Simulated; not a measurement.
Calculated with an electronic-structure code (gas phase, PBE0-D4/def2-TZVP geometries, no zero-point term in ΔE). CBS: MP2 limit from def2 TZ/QZ plus the TZ coupled-cluster correction, frozen cores. This one scheme is used for every species. Functionals use def2-TZVPP. B3LYP here is the variant with VWN-RPA as its local correlation; programs differ in this. def2 core potentials past Kr. For In outer-core shells are correlated without core-valence functions, which leaves a few kJ/mol of doubt a bond. Each species was taken in one conformer, which may not be the lowest.

Reaction (redistribution): `C[N](C)[In]([Cl])[N](C)C` + `OBO` → `C[N](C)[In]([OH])[Cl]` + `CN(C)BO`

```tsv
level	ΔE (kJ/mol)	difference from CCSD(T)/CBS
PBE-D4	-17.3	-5.5
ωB97M-V	-15.6	-3.8
B2PLYP	-17.4	-5.6
B3LYP	-21.1	-9.3
HF/def2-TZVPP	-17.5	-5.7
MP2/def2-TZVPP	-9.6	2.2
CCSD/def2-TZVPP	-11.8	0.0
HF/def2-QZVPP	-17.7	-5.9
HF/CBS(def2)	-17.7	-5.9
CCSD/CBS(def2)	-12.7	-0.9
CCSD(T)/CBS	-11.8	0
```

Largest T1 diagnostic among the species: 0.015.

The D4 term adds +6.3 kJ/mol with B3LYP and +3.8 kJ/mol with PBE0; it sums over pairs of atoms, weighted by their polarisabilities, and B3LYP, whose exchange is more repulsive, gets the larger term. In def2-TZVPP, CCSD(T) changes the Hartree–Fock value by +6.6 kJ/mol (the triples alone add +0.9 kJ/mol) and MP2 changes it by +8.0 kJ/mol.

CCSD(T)/CBS has its own doubt, a few kJ/mol and more with outer-core shells, so smaller differences from it don't rank the levels.

Wall-clock times of runs on species here (6 to 20 atoms): PBE-D4/def2-TZVPP single point (4 runs), 2.2 to 4 s each on 2 to 4 threads, plus one NVIDIA H100 GPU for 2 of the runs; PBE0-D4/def2-TZVP vibrational analysis, 2.4 min on 4 threads. They ran on AMD EPYC 7R13 or Arm Neoverse V2. The hosts and some GPUs were shared, so the times are rough. The program was a development build.
